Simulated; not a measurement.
Kinetic energies: the exact non-interacting value of the Kohn-Sham orbitals and orbital-free approximations, as 100 (|E| - |E exact|)/|E exact|, negative where the magnitude is too small. Species: Al+ [Ne] 3s2; At7+ [Xe] 4f14 5d10. All-electron calculation, non-relativistic Kohn-Sham, exchange-only LDA, spin-polarised, spherical densities, point nucleus. Program: a radial shooting solver on a logarithmic mesh with Libxc functionals. Every spin shell is full or empty, so the densities are truly spherical. Functionals are evaluated on that one density, not self-consistently.

\begin{tabular}{lrr}
functional & Al+ & At7+ \\ \hline
exact (hartree) & 240.166 & 21242.4 \\
Thomas-Fermi & -7.75 & -4.52 \\
von Weizsacker & -35.33 & -65.31 \\
TF + vW & +56.92 & +30.17 \\
TF + vW/9 & -0.56 & -0.66 \\
TF + vW/5 & +5.18 & +2.42 \\
LC94 & +0.09 & +0.03 \\
APBEK & +0.23 & +0.06 \\
Thakkar & -0.04 & -0.79 \\
Pearson & -1.86 & -0.81 \\
LKT & +33.05 & +15.57 \\
PG1 & +26.92 & +12.13 \\
DePristo-Kress & -0.06 & -0.19 \\
\end{tabular}

Cost: of two timed runs behind this, the shorter needed 0.16 s of wall time and the longer 0.37 s, on one thread (processor not recorded).
